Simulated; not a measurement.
Reactions of C2H4AlN, SMILES `N#C[CH2][AlH2]`.

Gas-phase electronic energies from the program, PBE0-D4/def2-TZVP geometries. CBS: MP2 limit from def2 TZ/QZ plus the TZ coupled-cluster correction, frozen cores. This one scheme is used for every species. Functionals use def2-TZVPP. Elements past krypton have def2 core potentials. For Te outer-core shells are correlated without core-valence functions, which leaves a few kJ/mol of doubt a bond. One conformer a species, not always the lowest.

```tsv
reaction	B2PLYP (kcal/mol)	ωB97X-V (kcal/mol)	CCSD/CBS(def2) (kcal/mol)	HF/CBS(def2) (kcal/mol)	CCSD(T)/CBS(def2) (kcal/mol)
`N#C[CH2][AlH2]` + `OCF` → `N#CCOCF` + `[AlH3]`	26.5	25.1	26.7	23.1	27.0
`N#C[CH2][AlH2]` + `NC[SiH2]N` → `NC[SiH2][NH][AlH2]` + `CC#N`	-24.7	-23.8	-24.8	-26.4	-24.5
`N#C[CH2][AlH2]` + `CB[TeH]` → `CB[Te][AlH2]` + `CC#N`	-24.4	-24.1	-25.6	-26.7	-25.4
`N#C[CH2][AlH2]` + `C[SiH](N)Cl` → `C[SiH](Cl)[NH][AlH2]` + `CC#N`	-24.7	-24.1	-25.0	-26.3	-24.8
`N#C[CH2][AlH2]` + `CCN` → `NCC[CH2][AlH2]` + `C#N`	15.3	13.9	13.1	17.5	12.6
`N#C[CH2][AlH2]` + `FC1(F)CO1` → `FC1(F)O[CH]1[AlH2]` + `CC#N`	0.8	1.0	0.7	1.0	0.7
`N#C[CH2][AlH2]` + CH₃NH₂ → `C[NH][AlH2]` + `CC#N`	-23.5	-22.5	-23.0	-24.0	-22.7
`N#C[CH2][AlH2]` + `OC(F)[SiH3]` → `N#COC(F)[SiH3]` + `[CH3][AlH2]`	21.8	21.6	23.5	21.7	23.3
`N#C[CH2][AlH2]` + `[NH2][AlH2]` → `[AlH2][NH][AlH2]` + `CC#N`	-23.1	-22.3	-23.0	-24.8	-22.8
`N#C[CH2][AlH2]` + `BO` → `BOC#N` + `[CH3][AlH2]`	24.5	24.2	25.6	22.6	25.8
```

Largest T1 diagnostic: 0.016, for `BOC#N`.

Wall-clock times of runs on species here (3 to 15 atoms): PBE0-D4/def2-TZVPP single point (25 runs), 0.3 to 5.5 s each on 2 to 4 threads; PBE0-D4/def2-TZVP vibrational analysis (18 runs), 3.6 s to 2.7 min each on 2 to 4 threads, plus one NVIDIA H100 GPU for one of the runs. They ran on various AMD EPYC, Arm Neoverse and Intel Xeon processors (where recorded). Some hosts and some GPUs were shared with other jobs. The program was a development build.
